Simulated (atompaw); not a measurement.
# Am (Z = 95): PAW (atompaw) pseudisation with PBE, scalar-relativistic reference atom.

Input for atompaw 4.2.0.5:

```
Am 95
GGA-PBE scalarrelativistic loggrid 2001 logderivrange -7 5 301
7 7 6 5 0 0
7 0 0
7 1 0
6 2 0
5 3 7
0 0 0
c
c
c
c
c
v
v
c
c
c
c
v
v
c
c
c
v
c
v
3
3.00 2.85 2.45 1.55
n
n
y
-0.25
n
y
0.55
n
custom polynom2 7 10 vanderbiltortho besselshape
bessel
1.75
2.10
2.10
3.00
3.00
3.00
1.75
1.75
PWSCFOUT
UPFDX 0.0125d0 UPFXMIN -7.d0 UPFZMESH 95.d0
END
```

Command:

```bash
atompaw < Am.input > Am.log
```

Resulting log (summary file):

```
[... start of the log left out ...]
         rc =    3.0057298732637454
        irc =         1529
   rc_shape =    2.8629516910402182
    rc_vloc =    2.4568952502980794
    rc_core =    1.5527533512048866
   Vloc: truncated form - Vps(r)=A.sin(qr)/r for r<rc
   Projector type: improved polynomial pseudization + Vanderbilt ortho.
   Bessel compensation charge shape zeroed at   2.8630E+00

 Number of basis functions     8
 No.   n  nodes  l      Energy         Cp coeff         Occ
  1    6    5    0   -0.4740151E+01 -0.1402108E+01  0.2000000E+01
  2    7    6    0   -0.1087481E+01 -0.1424702E+03  0.0000000E+00
  3    6    4    1   -0.2680901E+01 -0.8836331E+00  0.6000000E+01
  4    7    5    1   -0.7181455E+00  0.1139620E+02  0.0000000E+00
  5    6    3    2   -0.9674416E+00 -0.4534674E+02  0.0000000E+00
  6  999    4    2   -0.2500000E+00 -0.5787051E+00  0.0000000E+00
  7    5    1    3   -0.1179954E+01 -0.2027543E+01  0.7000000E+01
  8  999    2    3    0.5500000E+00 -0.2104499E+02  0.0000000E+00

 Eigenvalues of overlap operator (in the basis of projectors):
    1       -1.28141135E+00
    2        7.19376245E-02
    3        3.88893902E-01
    4        3.30482662E+00
    5        1.01087550E+01
    6        2.67513188E+02
    7        3.22219122E+02
    8        5.85988657E+02

The overlap operator has at least one negative eigenvalue!
It might be not positive definite...
Program is stopping.
This probably means that your projectors are too similar
or that your PAW basis is incomplete.
Advice: try to change your input parameters (f.i. : reference energies).
```

The run stopped because the overlap operator built from these waves and projectors is not positive definite.

The run took about 8.3 s on one core of a shared server CPU.
